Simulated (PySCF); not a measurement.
Structure problem from calculated spectra and properties.

Elements present: C, H, N and Si. Monoisotopic mass: 155.0879 u.

- Dipole: 4.31 D [PBE0/pcSseg-1]
- NMR, other nuclei: isotropic shieldings of nuclei other than C and H, by class: -150 (1 N), -117 (1 N), -14 (1 N), 439 (1 Si) ppm [GIAO PBE0/pcSseg-1]
- Rotational structure: rotational constants A, B, C: 1.504, 0.902, 0.629 GHz [GFN2-xTB]
- 1H NMR: chemical shifts (computed TMS as zero) by class: 7.96 (1 H), 4.57 (3 H), 4.29 (2 H), 1.80 (1 H), 1.02 (6 H) ppm [GIAO PBE0/pcSseg-1]
- 13C NMR: chemical shifts (computed TMS as zero) by class: 148.6 (1 C), 127.6 (1 C), 58.8 (1 C), 36.0 (1 C), 21.8 (2 C) ppm [GIAO PBE0/pcSseg-1]

Gas-phase values; electronic properties from PySCF, density fitting. Levels stand in brackets. Geometry: GFN2-xTB, one conformer, isolated molecule. GFN2-xTB frequencies show an imaginary mode (20i cm⁻¹), so this geometry is no minimum at that level. Each NMR value is the plain mean over a class of atoms that symmetry, rotation or inversion makes alike.

Question: Which formula fits the mass and the elements?

Answer: C6H13N3Si (calculated 155.0879). No other formula that holds each of these elements comes within 0.0003 u with a fitting electron parity and a possible valence count.

Question: Give a SMILES that accounts for the data.

Answer: Numbering: `[CH3:1][CH:2]([CH3:3])[CH2:4][n:5]1[n:6][n:7][cH:8][c:9]1[SiH3:10]`. Its formula, C6H13N3Si, gives 3 degrees of unsaturation: 1 ring and 2 π bonds in the structure found (Kekulé form). 6 carbons fall into 5 classes; from least to most shielded: aromatic CH next to a ring nitrogen [C8] (148.6 ppm), substituted aromatic carbon [C9] (127.6 ppm), chain sp3 carbon bound to nitrogen [C4] (58.8 ppm), sp3 CH carbon [C2] (36.0 ppm), methyl carbon [C1/C3] (21.8 ppm, 2 C). Hydrogen classes from least to most shielded: 1 H on an aromatic CH next to a ring nitrogen, C8 (7.96 ppm), 3 H on an SiH3 silicon, Si10 (4.57 ppm), 2 H on an sp3 carbon bound to nitrogen, C4 (4.29 ppm), 1 H on an sp3 CH carbon, C2 (1.80 ppm), 6 H on 2 methyl carbons, C1/C3 (1.02 ppm, a mean of values up to 0.6 ppm apart in this geometry). The other shieldings belong to: -150 ppm, pyridine-type nitrogen [N6]; -117 ppm, pyridine-type nitrogen [N7]; -14 ppm, pyrrole-type nitrogen [N5]; 439 ppm, SiH3 silicon [Si10]. The optimised geometry has point group C1 and is an asymmetric top. Structure: `CC(C)Cn1nncc1[SiH3]`. Computed isomers that give other values at the same levels: `Cc1nnc([SiH3])n1C(C)C` (13C chemical shifts (computed TMS as zero) by class: 154.0 (1 C), 151.8 (1 C), 51.0 (1 C), 24.0 (2 C), 16.1 (1 C) ppm); `CC[C@H](C)n1nncc1[SiH3]` (13C chemical shifts (computed TMS as zero) by class: 145.7 (1 C), 129.0 (1 C), 61.2 (1 C), 35.4 (1 C), 26.3 (1 C), 13.6 (1 C) ppm); `CC[C@@H](C)n1cc([SiH3])nn1` (13C chemical shifts (computed TMS as zero) by class: 139.2 (1 C), 137.3 (1 C), 61.2 (1 C), 35.1 (1 C), 26.3 (1 C), 13.6 (1 C) ppm). The assignments are read from this structure; whether some other isomer fits the data as well wasn't checked.

The values belong to the conformer `[CH3:1][CH:2]([CH3:3])[CH2:4][n:5]1[n:6][n:7][cH:8][c:9]1[SiH3:10]`: C1–C2–C4–N5 172°, C2–C4–N5–N6 96°.

Run times: 4 timed runs behind this (PBE0/pcSseg-1 NMR shielding; inputs of 23 atoms) took 43 to 72 s of wall time each, on one thread of AMD EPYC 7B13 or Arm Neoverse V1 (where recorded). Some hosts were shared with other jobs.
